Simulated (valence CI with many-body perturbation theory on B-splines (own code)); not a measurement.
The numbers below are computed, except where a source is named.
Cf84+: magnetic and hyperfine properties of the levels

Level of theory: valence CI with perturbative core correlation (CI+MBPT): four valence electrons over a frozen Dirac-Fock core [Ne], radial functions for each j: 11 s, 11 p, 10 d, 8 f, 5 g, 2 h, with the one-electron correlation potential Σ1, the two-electron term Σ2, the three-electron term Σ3, Breit, model QED; selected CI, second order for the rest, scaled by the run's own slope (own B-spline code, finite nucleus).

The last digits are not significant, and no measured levels were compared; by estimate large intervals hold to a few tenths of a per cent, small ones and those within an open d or f shell to about a per cent. Among the levels kept, up to 600 cm⁻¹ of a level comes from second order outside the variational space, and about a tenth of that is noise between levels of different J, which matters for small intervals.

A/g_I is the dipole constant over the nuclear g factor μ/I (μ in nuclear magnetons, uniformly magnetised nucleus), B/Q the quadrupole constant per barn. Both hold the static response of the core; the bare values leave it out. Large factors of s and p1/2 electrons are usually good to 5 to 10 %; those of open d and f shells near neutrality can be off by tens of per cent, and small factors of p3/2, d and f electrons come from cancelling terms and can be off by a factor of two or in sign, in half-filled shells by more. B is blank for J = 1/2, where it vanishes, and for nearly pure S terms. Energies count from the lowest level. Levels with J = 0 are left out.

Levels are named by their leading jj configuration (3d3/2^4 stands for four electrons in 3d with j = 3/2), which in mixed levels can hold well under half, so a name can repeat and another be missing. Letters in brackets count levels of one name in rising energy.

| Level | E (× 10³ cm⁻¹) | g | A/g_I (MHz) | A/g_I bare | B/Q (MHz/b) | B/Q bare |
| --- | --- | --- | --- | --- | --- | --- |
| (3s^2 3p1/2 3p3/2) J=1 | 11535 | 1.478 | -1730000 | -1700000 | 637000 | 631000 |
| (3s^2 3p1/2 3p3/2) J=2 | 11632 | 1.142 | 2900000 | 2860000 | 1230000 | 1220000 |
| (3s 3p1/2^2 3p3/2) J=2 | 13743 | 1.473 | 6890000 | 6780000 | 1220000 | 1210000 |
| (3s 3p1/2^2 3p3/2) J=1 | 13999 | 1.029 | -4780000 | -4680000 | 534000 | 529000 |
| (3s^2 3p1/2 3d3/2) J=2 | 14071 | 0.750 | 2780000 | 2750000 | 274000 | 279000 |
| (3s^2 3p1/2 3d3/2) J=1 | 14674 | 0.907 | -3180000 | -3110000 | 274000 | 273000 |
| (3s 3p1/2^2 3d3/2) J=1 | 16336 | 0.460 | -6200000 | -6070000 | 115000 | 117000 |
| (3s 3p1/2^2 3d3/2) J=2 | 16428 | 1.088 | 6810000 | 6700000 | 226000 | 231000 |
| (3s^2 3p1/2 3d5/2) J=2 | 16698 | 1.268 | -1430000 | -1400000 | 193000 | 195000 |
| (3s^2 3p1/2 3d5/2) J=3 | 16727 | 1.087 | 1740000 | 1720000 | 215000 | 218000 |
| (3s 3p1/2^2 3d5/2) J=3 | 18911 | 1.317 | 4490000 | 4430000 | 208000 | 211000 |
| (3s 3p1/2^2 3d5/2) J=2 | 19081 | 1.032 | -4240000 | -4150000 | 171000 | 173000 |
| (3s^2 3p3/2^2) J=2 | 23264 | 1.305 | 595000 | 590000 | 41400 | 40900 |
| (3s 3p1/2 3p3/2^2) J=2 [a] | 25135 | 1.505 | 3820000 | 3760000 | 112000 | 111000 |
| (3s 3p1/2 3p3/2^2) J=3 | 25366 | 1.296 | 6140000 | 6050000 | 61200 | 60800 |
| (3s 3p1/2 3p3/2^2) J=2 [b] | 25599 | 1.099 | 1040000 | 1030000 | -11400 | -11000 |
| (3s 3p1/2 3p3/2^2) J=1 [a] | 25636 | 1.231 | 3410000 | 3360000 | -795000 | -788000 |
| (3s 3p1/2 3p3/2^2) J=1 [b] | 25810 | 1.311 | 5990000 | 5890000 | 735000 | 727000 |
| (3s^2 3p3/2 3d3/2) J=3 | 26049 | 1.058 | 699000 | 698000 | 1440000 | 1430000 |
| (3s^2 3p3/2 3d3/2) J=1 | 26180 | 1.126 | 887000 | 882000 | -660000 | -656000 |
| (3s^2 3p3/2 3d3/2) J=2 | 26202 | 1.044 | -320000 | -302000 | -66600 | -65900 |
| (3s 3p1/2 3p3/2 3d3/2) J=2 [a] | 27545 | 1.085 | 1490000 | 1470000 | -79900 | -79200 |
| (3s 3p1/2 3p3/2 3d3/2) J=1 [a] | 27624 | 1.086 | 2170000 | 2150000 | -574000 | -571000 |
| (3s 3p1/2 3p3/2 3d3/2) J=3 [a] | 27692 | 1.100 | 3910000 | 3860000 | 526000 | 524000 |
| (3p1/2^2 3p3/2^2) J=2 | 27887 | 1.243 | 3350000 | 3300000 | -60800 | -62000 |
| (3s 3p1/2 3p3/2 3d3/2) J=4 | 27896 | 1.120 | 4840000 | 4770000 | 1380000 | 1380000 |
| (3s 3p1/2 3p3/2 3d3/2) J=2 [b] | 28037 | 0.901 | 3290000 | 3250000 | -447000 | -441000 |
| (3s 3p1/2 3p3/2 3d3/2) J=3 [b] | 28151 | 1.141 | 3400000 | 3350000 | 994000 | 988000 |
| (3s^2 3p3/2 3d5/2) J=4 | 28163 | 1.226 | 297000 | 300000 | 1530000 | 1520000 |
| (3s 3p1/2 3p3/2 3d3/2) J=1 [b] | 28210 | 1.460 | 9910000 | 9740000 | 440000 | 437000 |
| (3s 3p1/2 3p3/2 3d3/2) J=3 [c] | 28238 | 1.014 | 1340000 | 1330000 | 1110000 | 1110000 |
| (3s 3p1/2 3p3/2 3d3/2) J=1 [c] | 28253 | 0.929 | 8720000 | 8580000 | 248000 | 248000 |
| (3s^2 3p3/2 3d5/2) J=2 | 28289 | 1.199 | 176000 | 182000 | -832000 | -822000 |
| (3s 3p1/2 3p3/2 3d3/2) J=2 [c] | 28293 | 1.258 | 1750000 | 1740000 | 649000 | 640000 |

Time and hardware: the run behind this needed 3.2 min of wall time on one thread of Intel Xeon Platinum 8175M (Skylake/Cascade Lake). The host was shared with other jobs.
